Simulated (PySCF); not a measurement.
## Substituent effects on chemical shifts

Parent skeleton `[CH3:1][N+:2]([CH3:3])([CH3:4])[AlH3-:5]`; one hydrogen on atom 5 is replaced by X. Hydrogens on one atom are averaged.

Computed data (PySCF): GIAO PBE0/pcSseg-1 shieldings, geometry: PBE0-D3(BJ)/def2-SVP. Relativity neglected, equivalent nuclei averaged, single conformer, gas phase.

Scale: $^{13}$C, $^{1}$H against TMS; $^{15}$N against NH3; $^{27}$Al vs AlH4- (reference shieldings calculated alike).

Parent (X = H): C1/C3/C4 47.8, N2 42.3, Al5 84.0, H(C1)/H(C3)/H(C4) 2.41, H(Al5) 4.01 ppm. Effects are Δδ = δ(X) − δ(H), positive for deshielding.

Question: Give Δδ (ppm) for X = Cl, vinyl, N-pyrrolidinyl, F.

Answer: 
```csv
X,SMILES,C1/C3/C4,N2,Al5,H(C1)/H(C3)/H(C4),H(Al5)
Cl,C[N+](C)(C)[AlH2-][Cl],-1.6,+2.0,-11.9,+0.01,+0.00
vinyl,C=[CH][AlH2-][N+](C)(C)C,-0.4,+0.3,-8.6,+0.02,+0.01
N-pyrrolidinyl,C[N+](C)(C)[AlH2-][N]1CCCC1,-2.1,+4.1,-17.0,-0.12,-0.27
F,C[N+](C)(C)[AlH2-][F],-2.0,+1.9,-31.0,+0.01,-0.12
```

Question: Which position responds most, and to which substituents?

Answer: Al5: from -31.0 ppm with F to -8.6 ppm with vinyl.

Experimental scales use liquid or dissolved standards, which lie at an offset from isolated NH3 (liquid NH3: subtract about 20 ppm).

Run times: 5 timed runs behind this (PBE0/pcSseg-1 NMR shielding; inputs of 17 to 29 atoms) needed 15 s to 1.7 min of wall time each (median 21 s), on one thread of Intel Xeon 6975P-C or Intel Xeon Platinum 8259CL (where recorded). Some hosts were shared with other jobs.
